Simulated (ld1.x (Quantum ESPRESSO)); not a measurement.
# ruthenium (Ru): excitation energies, all-electron against ultrasoft

* Element: ruthenium
* Generator: ld1.x (Quantum ESPRESSO) 7.5
* Type: ultrasoft
* Functional: LDA (PZ)
* Relativity: fully relativistic
* Frozen core: [Ar] 3d10 4s2
* Valence charge: 14
* Reference configuration: 4p6 4d7 5s1 5p0
* Partial waves: 5s (bound): rcut 2.20, rcutus 3.00 bohr; 5s channel at 0.7 Ry: rcut 2.20, rcutus 3.00 bohr; 4p (bound): rcut 1.50, rcutus 1.60 bohr; 5p (bound, empty): rcut 1.50, rcutus 1.60 bohr; 4d (bound): rcut 1.50, rcutus 1.90 bohr; 4d channel at 0.45 Ry: rcut 1.50, rcutus 1.90 bohr
* Local potential: all-electron potential smoothed inside 1.80 bohr (lloc = -2)
* Core correction: a·sin(br)/r model core, default radius (core density twice the valence density)
* Augmentation charge: built from norm-conserving waves at rcut, not smoothed further

Open shells are filled in proportion to 2j + 1 (rel_dist='average').

Energies are relative to the spin-unpolarised reference configuration 4p6 4d7 5s1 5p0; without spin polarisation the order of configurations can differ from experiment.

```csv
valence configuration,charge,ΔE all-electron (eV),error AE − PS (meV)
4p6 4d7 5s0 5p0,+1,7.615,-8.0
4p6 4d6 5s0 5p0,+2,26.052,+9.7
4p6 4d5 5s0 5p0,+3,56.897,+51
4p5 4d7 5s1 5p0,+1,52.586,-35
4p6 4d7.5 5s0.5 5p0,0,-0.282,-3.5
4p6 4d7 5s0 5p1,0,3.581,-499
4p6 4d4 5s0 5p0,+4,101.605,+132
```

Levels in the configuration 4p6 4d5 5s0 5p0:

```tsv
level	all-electron (eV)	pseudo (eV)
4p j=1/2	-83.232	-83.124
4p j=3/2	-79.685	-79.590
4d j=3/2	-37.809	-37.750
4d j=5/2	-37.390	-37.333
```

These tests converged, but a pseudo level misses the all-electron one widely, so the file describes the atom poorly there or has found another state: 4p6 4d5 5s0 5p0: empty 5p by 2.6 eV; 4p6 4d4 5s0 5p0: empty 5p by 3.6 eV.

A Bessel basis up to 400 Ry misses an occupied level by 0.88 Ry, so cutoffs and ghosts were not judged.

Run time: the calculation behind this took 2.6 s of wall time on one thread (processor not recorded).
